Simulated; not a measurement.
# Which is lower?

The two ends of one reaction step of C3H11FSi, closed shell (PBE0-D4/def2-TZVP).

A:

```
16
angstrom
Si 0.1988 -0.1598 0.0388
H 1.5001 0.5776 0.2606
C 0.5954 -1.9811 0.1683
C -0.4212 0.2962 -1.6622
C -0.9906 0.3881 1.3695
H 1.3513 2.1926 0.2074
F 1.1269 3.0953 0.1465
H 1.3270 -2.2808 -0.5856
H 1.0020 -2.2282 1.1517
H -0.3068 -2.5807 0.0177
H -0.5792 1.3744 -1.7414
H 0.2911 0.0008 -2.4362
H -1.3720 -0.2016 -1.8724
H -0.6103 0.1468 2.3650
H -1.9582 -0.1071 1.2500
H -1.1546 1.4674 1.3225
```

B:

```json
{"atom": "Si1", "x (Å)": "-0.2226", "y (Å)": "0.2341", "z (Å)": "-0.0521"}
{"atom": "H2", "x (Å)": "3.9907", "y (Å)": "0.3098", "z (Å)": "0.7702"}
{"atom": "C3", "x (Å)": "0.6186", "y (Å)": "-1.4122", "z (Å)": "0.1531"}
{"atom": "C4", "x (Å)": "-0.9352", "y (Å)": "0.4343", "z (Å)": "-1.7589"}
{"atom": "C5", "x (Å)": "-1.5037", "y (Å)": "0.5210", "z (Å)": "1.2660"}
{"atom": "H6", "x (Å)": "3.3427", "y (Å)": "0.6544", "z (Å)": "0.6305"}
{"atom": "F7", "x (Å)": "0.9084", "y (Å)": "1.3731", "z (Å)": "0.1278"}
{"atom": "H8", "x (Å)": "1.4037", "y (Å)": "-1.5483", "z (Å)": "-0.5947"}
{"atom": "H9", "x (Å)": "1.0766", "y (Å)": "-1.4990", "z (Å)": "1.1415"}
{"atom": "H10", "x (Å)": "-0.0981", "y (Å)": "-2.2307", "z (Å)": "0.0413"}
{"atom": "H11", "x (Å)": "-1.3806", "y (Å)": "1.4242", "z (Å)": "-1.8848"}
{"atom": "H12", "x (Å)": "-0.1642", "y (Å)": "0.3108", "z (Å)": "-2.5234"}
{"atom": "H13", "x (Å)": "-1.7141", "y (Å)": "-0.3105", "z (Å)": "-1.9441"}
{"atom": "H14", "x (Å)": "-1.0638", "y (Å)": "0.4482", "z (Å)": "2.2637"}
{"atom": "H15", "x (Å)": "-2.3043", "y (Å)": "-0.2206", "z (Å)": "1.1971"}
{"atom": "H16", "x (Å)": "-1.9543", "y (Å)": "1.5116", "z (Å)": "1.1667"}
```

Basis: def2-TZVPP; cores frozen in the correlated methods. B3LYP uses VWN-RPA correlation.

Q: Which structure is lower at CCSD(T), and by how much? (To be estimated.)

A: By the calculation: B, by 1.229 eV (electronic energy, against the other). By their contacts, A is a complex of C₃H₁₀Si (C[SiH](C)C) + HF and B is a complex of C₃H₉FSi (C[Si](C)(C)F) + H₂.

All methods give the same order:

```tsv
method	E(B) − E(A) (eV)
SPW92	-1.044
PBE-D4	-1.119
BLYP-D4	-1.248
r2SCAN-D4	-1.278
B97M-V	-1.281
PBE0-D4	-1.141
B3LYP-D4	-1.255
r2SCAN0-D4	-1.258
BHLYP-D4	-1.296
CAM-B3LYP-D4	-1.277
wB97X-V	-1.248
wB97M-V	-1.262
B2PLYP	-1.267
PBE-QIDH	-1.200
RPA on PBE	-1.239
HF	-1.363
MP2	-1.259
CCSD	-1.238
CCSD(T)	-1.229
```

The T1 diagnostic stays at or below 0.010.

For scale, one of the runs: CCSD(T)/def2-TZVPP, 320 basis functions, launched by `dft run in.yaml --threads 8 --pin off --events-out ev --progress --plain --max-ram 19148MiB`. Time: 4.9 min of wall clock on 8 CPU threads of an Arm Neoverse V1; the host was shared. Peak host memory: 13 GiB.
